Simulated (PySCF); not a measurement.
Delta-SCF ions had no search for a lower state. Excitations are Tamm–Dancoff values on a coarser integration grid. The basis has no diffuse functions, so Rydberg states are missing or too high.

Cartesian coordinates (Å):
SMILES: C[N](C)[In]([CH3])[CH3]
```xyz
18

C     -1.7543    -1.2673     0.2543
N     -1.0173    -0.0716    -0.0714
C     -1.8629     1.0118    -0.5078
In     1.0367     0.0741     0.0735
C      1.7879     2.0359    -0.5044
C      1.9655    -1.7701     0.7688
H     -1.0791    -2.0737     0.5829
H     -2.3347    -1.6556    -0.6116
H     -2.4912    -1.1008     1.0709
H     -2.4487     0.7514    -1.4170
H     -1.2690     1.9083    -0.7479
H     -2.6066     1.3057     0.2655
H      1.2740     2.8134     0.0804
H      1.5794     2.2091    -1.5711
H      2.8708     2.1149    -0.3346
H      1.7413    -2.5834     0.0622
H      1.5523    -2.0410     1.7520
H      3.0556    -1.6610     0.8554
```
Charge 0, spin multiplicity 1.

Question: What is the computed HOMO–LUMO gap, S1 oscillator strength, LUMO, total energy, S1–T1 gap (TDA), S1 excitation (TDA), vertical ionisation energy (Delta-SCF) and dipole moment (ωB97X-D3(BJ)/def2-TZVP // B3LYP-D3(BJ)/def2-SVP in PySCF)?

Answer: 
```yaml
HOMO–LUMO gap: 8.96 eV
S1 oscillator strength: 0.136
LUMO: 1.02 eV
total_energy: -404.7923 Ha
S1–T1 gap (TDA): 0.87 eV
S1 excitation (TDA): 4.88 eV
vertical ionisation energy (Delta-SCF): 7.36 eV
dipole_moment: 1.03 D
```
